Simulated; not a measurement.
Reading a saddle point

A first-order saddle point of C$_{2}$H$_{10}$OSi, singlet, PBE0-D4/def2-TZVP, with one imaginary mode of 1443i cm⁻¹:

```tsv
atom	x (Å)	y (Å)	z (Å)
Si1	-0.6750	0.4521	0.9034
C2	0.6280	-0.7095	-0.3722
C3	0.7404	0.1109	-1.6437
H4	-1.7354	0.1580	-0.1345
H5	-0.2239	1.8350	0.6230
O6	-1.5604	0.0550	2.2433
H7	0.7757	-0.2460	0.9337
H8	0.6413	0.2211	1.9324
H9	1.6131	-1.1275	-0.1072
H10	-0.0349	-1.5732	-0.4727
H11	1.4318	0.9458	-1.5141
H12	1.1038	-0.4952	-2.4786
H13	-0.2310	0.5224	-1.9310
H14	-2.4736	-0.1488	2.0183
```

Computed with an electronic-structure code (basis: def2-TZVPP and def2-QZVPP); correlated methods freeze the cores. Extrapolation: Hartree–Fock as exp(−7.88 √X), correlation as X^−2.97.

Task: Which contacts change along the imaginary mode, and what lies on either side? (Judge from chemistry; the calculation decides.)

Result: By the calculation: The step is C₂H₈OSi (CC[SiH2]O) + H₂ → SiH₄O ([OH][SiH3]) + C₂H₆ (CC), with the molecules in contact on both sides. Shortening one way: Si1–H8, C2–H7; lengthening the same way: Si1–C2, H7–H8.
```json
{"pair": "Si1–H8", "one side (Å)": "3.68", "saddle (Å)": "1.69", "other side (Å)": "1.48"}
{"pair": "C2–H7", "one side (Å)": "3.92", "saddle (Å)": "1.39", "other side (Å)": "1.09"}
{"pair": "Si1–C2", "one side (Å)": "1.86", "saddle (Å)": "2.16", "other side (Å)": "3.69"}
{"pair": "H7–H8", "one side (Å)": "0.75", "saddle (Å)": "1.11", "other side (Å)": "3.07"}
```

Task: Which side is lower, and how far does the saddle lie above each? (To be estimated.)

Result: By the calculation: The side with Si1–H8, C2–H7 short is lower by 0.252 eV; the saddle lies 3.159 eV above it and 2.907 eV above the other (CCSD(T) at an estimated basis limit (MP2 extrapolated from triple and quadruple zeta, plus CCSD(T) − MP2 in triple zeta); electronic energies).

The T1 diagnostic stays at or below 0.012.

Labels in which every atom is bracketed show which atoms are joined, not bond orders.

For scale, one of the runs: CCSD(T)/def2-TZVPP, 275 basis functions, launched by `dft run in.yaml --threads 8 --pin off --events-out ev --progress --plain --max-ram 19148MiB`. The run took 69 s on 8 CPU threads of an AMD EPYC 7R43 (shared host), with 7.5 GiB of host memory at its peak.
